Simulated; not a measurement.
Results of a calculation; reference values are marked as such.
Species: neutral cadmium. Configuration: [Kr] 4d10 5s2.

Code: a radial shooting solver on a logarithmic mesh with Libxc functionals. Model: scalar-relativistic Kohn-Sham, PBE, spin-unpolarised, spherical densities, finite nucleus; Fermi nuclear charge, rms radius 4.6087 fm.

Energy parts (eV):
| part | energy |
|---|---|
| total | -152234.850 |
| kinetic | 158404.587 |
| electron-nucleus | -368074.991 |
| Hartree | 61634.170 |
| exchange-correlation | -4198.617 |

Orbitals (lengths in bohr, moments of r in powers of bohr; r(90%) holds 90 % of the orbital's charge):
orbital,occ.,eigenvalue (eV),r(90%),<r>,<1/r>
1s,2,-26524.32,0.0546,0.03040,50.64
2s,2,-3937.888,0.203,0.1317,11.52
2p,6,-3533.516,0.187,0.1149,11.11
3s,2,-733.9391,0.527,0.3583,4.062
3p,6,-601.2729,0.537,0.3571,3.869
3d,10,-393.6393,0.529,0.3347,3.642
4s,2,-105.9124,1.28,0.8791,1.572
4p,6,-66.9681,1.42,0.9602,1.416
4d,10,-11.7335,2.07,1.289,1.053
5s,2,-5.6595,4.42,2.899,0.4432

The highest occupied level is 5s at -5.659 eV. The electron density at the nucleus is 1.637e+05 e/bohr^3 (large components only). Summed over all electrons, <r^2> = 50.60 bohr^2, which gives a Langevin (diamagnetic) susceptibility term of -40.1 x 10^-6 cm^3/mol. For comparison, the ionisation energy in NIST's Atomic Spectra Database is 8.994 eV (measured). In exact Kohn-Sham theory the highest level is minus the ionisation energy, but local and semilocal functionals leave it too shallow, through self-interaction and a potential that decays too fast; potentials with the right tail come closer. The density falls to 0.001 e/bohr^3 at r = 4.38 bohr.

The run behind this needed 0.1 s of wall time on one thread (processor not recorded).
